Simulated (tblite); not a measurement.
Species: C6H6FOS (doublet state).
Z-matrix (Å and degrees, GFN2-xTB geometry), rows numbered from 1:
```
C 
C   1  1.3259
C   2  1.4600  1  125.20
C   3  1.3857  2  121.47  1  -169.63
S   4  1.7795  3  114.16  2  -169.87
O   5  1.4598  4  109.29  3  -124.56
C   5  1.9143  4   87.58  3   -16.96
F   7  1.3666  5  111.26  4   142.09
C   3  1.3857  2  124.71  1    10.48
H   1  1.0764  2  122.40  3     0.22
H   1  1.0760  2  121.32  3   179.91
H   2  1.0816  1  120.13  3  -179.18
H   4  1.0733  3  125.32  2     0.17
H   7  1.0984  5  103.99  4  -102.81
H   9  1.0741  3  125.20  2    11.30
```

Computed geometry: GFN2-xTB, gas phase. This method treats the open shell by occupation alone, without spin polarisation.

Masses are those of the commonest isotopes; rigid-rotor values at the optimised geometry. The values belong to one conformer with, in the numbering `[CH2:1]=[CH:2][C:3]1=[CH:4][S@@:5](=[O:6])[C@H:7]([F:8])[CH:9]1`, C1–C2–C3–C4 -170°, C3–C4–S5–O6 -125°, C4–S5–C7–F8 142°, S5–C7–C9–C3 -18°, C2–C3–C9–C7 -174°.

**Question.** Give the principal moments of inertia and the rotational constants in MHz.

**Answer.** Ia = 201.96, Ib = 514.98, Ic = 680.72 u·Å²; 505379 MHz·u·Å²/I gives A = 2502, B = 981.4, C = 742.4 MHz.

**Question.** Classify the top.

**Answer.** An asymmetric top: κ = (2 × 981.4 − 2502 − 742.4)/(2502 − 742.4) = -0.73.

**Question.** Is it planar, by Δ = Ic − Ia − Ib?

**Answer.** Not planar: Δ = Ic − Ia − Ib = -36.22 u·Å². For a rigid frame Δ = −2 Σ m c², so Σ m c² = 18.11 u·Å² lies off the ab plane: 2.74 from hydrogen and 15.37 from heavier atoms. The atom farthest from that plane is 1.41 Å away.

**Question.** Give the other two planar moments, Paa and Pbb, and the rms extents of the mass along the axes.

**Answer.** Paa = Σ m a² = (Ib + Ic − Ia)/2 = 496.87 and Pbb = Σ m b² = (Ia + Ic − Ib)/2 = 183.85 u·Å². With the mass M = 145.01 u, the rms extents √(P/M) along a, b and c are 1.85, 1.13, 0.35 Å.

**Question.** Give the coordinates in the principal-axis frame, origin at the centre of mass.

**Answer.** The sense of each axis is arbitrary; atoms in the order of the calculation.
| atom | mass (u) | a (Å) | b (Å) | c (Å) |
| --- | --- | --- | --- | --- |
| C1 | 12.000 | 3.646 | -0.206 | -0.201 |
| C2 | 12.000 | 2.658 | 0.615 | 0.129 |
| C3 | 12.000 | 1.236 | 0.294 | 0.050 |
| C4 | 12.000 | 0.264 | 1.268 | 0.210 |
| S5 | 31.972 | -1.390 | 0.630 | 0.361 |
| O6 | 15.995 | -2.239 | 1.245 | -0.656 |
| C7 | 12.000 | -0.733 | -1.017 | -0.362 |
| F8 | 18.998 | -1.320 | -2.092 | 0.243 |
| C9 | 12.000 | 0.725 | -0.973 | -0.182 |
| H10 | 1.008 | 3.470 | -1.202 | -0.567 |
| H11 | 1.008 | 4.675 | 0.097 | -0.119 |
| H12 | 1.008 | 2.876 | 1.615 | 0.478 |
| H13 | 1.008 | 0.453 | 2.308 | 0.396 |
| H14 | 1.008 | -1.075 | -1.004 | -1.405 |
| H15 | 1.008 | 1.294 | -1.884 | -0.160 |

**Question.** Where do the levels up to J = 5 lie, in MHz?

**Answer.** Above 0(0,0):
J = 1: 1(0,1) 1724, 1(1,1) 3245, 1(1,0) 3484
J = 2: 2(0,2) 5145, 2(1,2) 6453, 2(1,1) 7170, 2(2,1) 11733, 2(2,0) 11759
J = 3: 3(0,3) 10215, 3(1,3) 11251, 3(1,2) 12683, 3(2,2) 16905, 3(2,1) 17033, 3(3,1) 25123, 3(3,0) 25124
J = 4: 4(0,4) 16866, 4(1,4) 17621, 4(1,3) 19998, 4(2,3) 23780, 4(2,2) 24151, 4(3,2) 32065, 4(3,1) 32077, 4(4,1) 43506, 4(4,0) 43506
J = 5: 5(0,5) 25038, 5(1,5) 25546, 5(1,4) 29081, 5(2,4) 32341, 5(2,3) 33158, 5(3,3) 40756, 5(3,2) 40805, 5(4,2) 52183, 5(4,1) 52184, 5(5,1) 66894, 5(5,0) 66894
The levels of one J sum to (2J + 1)J(J + 1)(A + B + C)/3.

For this open shell read J as N, the rotation without spin; fine and hyperfine splittings come on top. Its GFN2-xTB frequencies are all real (lowest 45 cm⁻¹). Constants of a rigid frame at the computed geometry: no zero-point averaging, no centrifugal distortion.

Time: 0.73 s. Hardware: an Arm Neoverse N1 with one thread, shared host with 64 logical CPUs at a one-minute load of 29. That covers the optimisation of the geometry.
